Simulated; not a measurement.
The promethium ion Pm+, 60 electrons, occupied as [Xe] 4f5 6s1. Method: Dirac Kohn-Sham, PBE, spin-unpolarised, spherical densities, finite nucleus; open shells fill j = l - 1/2 first; Fermi nuclear charge, rms radius 4.962 fm; computed with a radial shooting solver on a logarithmic mesh with Libxc functionals.

Normalised radial functions P(r) = r R(r) (large component), r in bohr:

r	4d5/2	6s1/2
0.001777	0.0000	0.0203
0.002409	0.0001	0.0255
0.003265	0.0001	0.0316
0.004425	0.0003	0.0382
0.006045	0.0008	0.0448
0.008192	0.0020	0.0497
0.0111	0.0046	0.0510
0.01505	0.0106	0.0457
0.02056	0.0239	0.0298
0.02786	0.0512	0.0020
0.03776	0.1044	-0.0352
0.05117	0.1996	-0.0702
0.06991	0.3548	-0.0805
0.09474	0.5510	-0.0426
0.1284	0.7232	0.0399
0.174	0.7283	0.1125
0.2377	0.3919	0.0882
0.3222	-0.2778	-0.0494
0.4367	-0.9979	-0.1694
0.5918	-1.3343	-0.1023
0.8085	-1.1098	0.1344
1.096	-0.6214	0.2823
1.485	-0.2312	0.1559
2.013	-0.0530	-0.1837
2.75	-0.0062	-0.4981
3.726	-0.0003	-0.5750
5.05	0.0000	-0.4164
6.844	0.0000	-0.1874
9.35	0.0000	-0.0448
12.67	0.0000	-0.0052

4d5/2: eigenvalue -126.56 eV, 1 radial node at r = 0.288 bohr, <r> = 0.693 bohr, 90 % of the charge inside 1.04 bohr. 6s1/2: eigenvalue -8.300 eV, 5 radial nodes at r = 0.0284, 0.112, 0.293, 0.685, 1.73 bohr, <r> = 3.97 bohr, 90 % of the charge inside 5.75 bohr.

Timing: the calculation behind this took 0.13 s on one thread (processor not recorded).
